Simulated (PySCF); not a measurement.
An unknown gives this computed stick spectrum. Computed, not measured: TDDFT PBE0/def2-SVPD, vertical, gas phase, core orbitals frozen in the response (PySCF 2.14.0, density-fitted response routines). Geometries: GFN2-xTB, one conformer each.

```tsv
state	E (eV)	f	main configurations (H = HOMO, L = LUMO)
S1	5.39	0.022	H→L (97%)
S2	5.68	0.011	H→L+1 (96%)
S3	6.21	0.016	H→L+2 (93%)
S4	6.80	0.024	H→L+3 (61%), H→L+4 (21%), H→L+5 (9%)
S5	6.96	0.017	H→L+5 (77%), H→L+3 (11%), H→L+6 (8%)
S6	7.06	0.022	H→L+4 (72%), H→L+3 (20%)
S7	7.10	0.025	H→L+6 (83%), H→L+5 (8%)
S8	7.18	0.033	H-1→L+1 (55%), H-1→L (40%)
```

Task: Which candidate is it? All have the formula C4H11NOSi.
A. `CO[Si]1(N)CCC1`
B. `C=N[SiH2]OC(C)C`
C. `[SiH2](O)/N=C\CCC`
D. `C=CCN(C)[SiH2]O`
E. `CN[SiH2]OC(C)=C`

Result: D. Its S1 lies at 5.39 eV; the nearest of the others has S1 at 5.75 eV. S1 is HOMO→LUMO (97%). Löwdin shares by element: HOMO nitrogen 53%, carbon 16% or more, silicon 8% (atoms not listed hold the other 22%); LUMO carbon 59% or more, silicon 6% (atoms not listed hold the other 34%). At the same level the other candidates give, for their lowest levels:
- `CO[Si]1(N)CCC1`: 6.21 eV (f 0.032); 6.91 eV (f 0.018); 6.99 eV (f 0.024); 7.20 eV (f 0.007); 7.33 eV (f 0.028); T1 5.99 eV; HOMO -6.98, LUMO 0.37 eV
- `C=N[SiH2]OC(C)C`: 4.00 eV (f 0.000); 6.11 eV (f 0.002); 6.43 eV (f 0.006); 6.55 eV (f 0.076); 6.85 eV (f 0.023); T1 3.36 eV; HOMO -7.04, LUMO -0.95 eV
- `C=C(C)O[SiH2]NC`: 5.75 eV (f 0.003); 6.06 eV (f 0.005); 6.24 eV (f 0.000); 6.46 eV (f 0.004); 6.68 eV (f 0.056); T1 4.43 eV; HOMO -6.64, LUMO 0.41 eV
- `CCC/C=N\[SiH2]O`: 4.23 eV (f 0.001); 6.42 eV (f 0.059); 6.59 eV (f 0.004); 6.70 eV (f 0.047); 7.10 eV (f 0.037); T1 3.66 eV; HOMO -6.91, LUMO -0.69 eV

Shape of the structure used: `[CH2:1]=[CH:2][CH2:3][N:4]([CH3:5])[SiH2:6][OH:7]`: C1–C2–C3–N4 -129°, C2–C3–N4–C5 68°, C3–N4–Si6–O7 166°, H–O7–Si6–N4 -54°.
Triplets come from the Tamm–Dancoff approximation.

Timing: 5 timed runs behind this (TDDFT PBE0/def2-SVPD; inputs of 18 atoms) needed 83 s to 1.8 min of wall time each (median 92 s), on one thread of Arm Neoverse N1. The hosts were shared with other jobs, which can slow a run.
